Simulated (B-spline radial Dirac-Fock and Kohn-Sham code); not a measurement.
## Core-level shifts of protactinium with charge state

Model: Dirac-Fock ΔSCF + Breit + QED. Program: a B-spline atomic structure program. Each ion is free and in its tabulated ground configuration. Electron correlation is not included.

Reference: Pa²³⁺, [Xe] 4f14, with L1 21683.9 eV, M2 5569.8 eV, M5 4001.6 eV, N5 1248.4 eV, O1 806.8 eV, Kα1 (K-L3) 95865.6 eV, Kβ1 (K-M3) 108428.4 eV, Lα1 (L3-M5) 13298.7 eV. Shifts from it, in eV (a dash: the subshell is empty, belongs to an open shell averaged over j, or its hole state is left out as unreliable):

```tsv
ion	configuration	L1	M2	M5	N5	O1	Kα1	Kβ1	Lα1
Pa²⁴⁺	[Kr] 4d10 4f14 5s2 5p5	+42.7	+40.8	+40.9	+38.3	+30.6	+2.21	+4.26	+1.71
Pa²⁵⁺	[Kr] 4d10 4f14 5s2 5p4	+86.1	+82.2	+82.5	+77.1	+61.5	+4.57	+8.78	+3.44
Pa²⁶⁺	[Kr] 4d10 4f14 5s2 5p3	+130.1	+123.7	+124.6	+116.4	+92.8	+6.97	+13.41	+5.30
Pa²⁷⁺	[Kr] 4d10 4f14 5s2 5p2	+174.8	+166.6	+167.2	+156.1	+124.3	+9.48	+18.25	+7.23
Pa²⁸⁺	[Kr] 4d10 4f14 5s2 5p1	+220.1	+209.7	+210.5	+196.2	+156.1	+12.08	+23.27	+9.23
Pa²⁹⁺	[Kr] 4d10 4f14 5s2	+266.1	+253.4	+254.3	+236.9	+188.3	+14.78	+28.47	+11.31
```

Over this range L1 (2s) moves by +266.1 eV and Kα1 by +14.8 eV: a line is a difference of two levels that shift in the same direction.

Values without a named source are computed, but for edge energies of neutral atoms, which are taken from tables.
